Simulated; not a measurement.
`B[CH]([GeH3])Br` + `OC(O)F` → `OC(F)[O][GeH3]` + `BCBr`  (ligand exchange at a Ge–C bond)

Isolated molecules relaxed with PBE0-D4/def2-TZVP; ΔE leaves out vibrations. CBS: MP2 limit from def2 TZ/QZ plus the TZ coupled-cluster correction, frozen cores. Functionals use def2-TZVPP. For Br, Ge outer-core shells are correlated without core-valence functions, which leaves a few kJ/mol of doubt a bond. Scalar relativity is left out up to krypton. One conformer a species, not always the lowest. Close contacts that the SMILES don't draw, and that count in the energies: Br···B 2.32 Å in `BCBr`.

`B[CH]([GeH3])Br`:

Cartesian coordinates in Å:
```
B 1.339 0.048 0.735
C 0.496 -0.606 -0.350
Ge -1.273 0.318 -0.111
Br 1.036 -0.324 -2.197
H 2.046 0.982 0.506
H 1.191 -0.338 1.860
H 0.265 -1.664 -0.232
H -1.865 -0.047 1.259
H -1.073 1.833 -0.226
H -2.163 -0.202 -1.244
```

`OC(O)F`:

```xyz
7

O     0.672    0.851    0.505
C    -0.376    0.120   -0.015
O    -0.018   -1.148   -0.384
F    -0.791    0.834   -1.094
H     0.991    0.394    1.289
H    -1.221    0.023    0.676
H     0.742   -1.075   -0.976
```

`OC(F)[O][GeH3]`:

Z-matrix (Å, degrees):
```
C
F 1 1.392
O 1 1.338 2 110.9
O 1 1.382 2 107.4 3 120.3
H 1 1.097 2 105.5 3 -119.1
Ge 3 1.814 1 119.5 2 79.2
H 4 0.962 1 108.9 2 47.4
H 6 1.532 3 109.8 1 -42.7
H 6 1.532 3 108.8 1 80.7
H 6 1.531 3 101.4 1 -161.5
```

`BCBr`:

Cartesian coordinates in Å:
```
B 0.304 -0.321 -0.739
C 0.122 0.333 0.659
Br -1.778 -0.089 0.256
H 0.292 0.371 -1.712
H 0.514 -1.493 -0.811
H 0.176 1.410 0.782
H 0.370 -0.212 1.565
```

Question: Is it downhill or uphill in electronic energy at CCSD(T)/CBS, and by how much? (Estimate.)

Answer: the program gave: Downhill: ΔE = -45.4 kJ/mol.

Question: What do these levels give: PBE0-D4, B2PLYP, r2SCAN, HF/def2-TZVPP, CCSD/def2-TZVPP, MP2/def2-QZVPP? (Estimate.)

Answer: the program gave: PBE0-D4 -45.9, B2PLYP -52.9, r2SCAN -53.1, HF/def2-TZVPP -54.8, CCSD/def2-TZVPP -48.1, MP2/def2-QZVPP -46.4 kJ/mol.

Largest T1 diagnostic among the species: 0.012.

In def2-TZVPP, CCSD(T) changes the Hartree–Fock value by +5.7 kJ/mol (the triples alone add −1.0 kJ/mol) and MP2 changes it by +6.6 kJ/mol.

Wall times of runs on species here (7 to 10 atoms): PBE0-D4/def2-TZVPP single point (4 runs), 1 to 3.9 s each; MP2/def2-QZVPP single point (4 runs), 6.5 to 29 s each; PBE0-D4/def2-TZVP relaxation (4 runs), 7.5 to 45 s each; PBE0-D4/def2-TZVP vibrational analysis (3 runs), 34 s to 3.2 min each; CCSD(T)/def2-TZVPP single point (4 runs), 14 s to 4.3 min each. They ran on 2 to 4 threads of AMD EPYC 9R45 or Arm Neoverse V1. The hosts were shared, so the times are rough. The program was a development build.
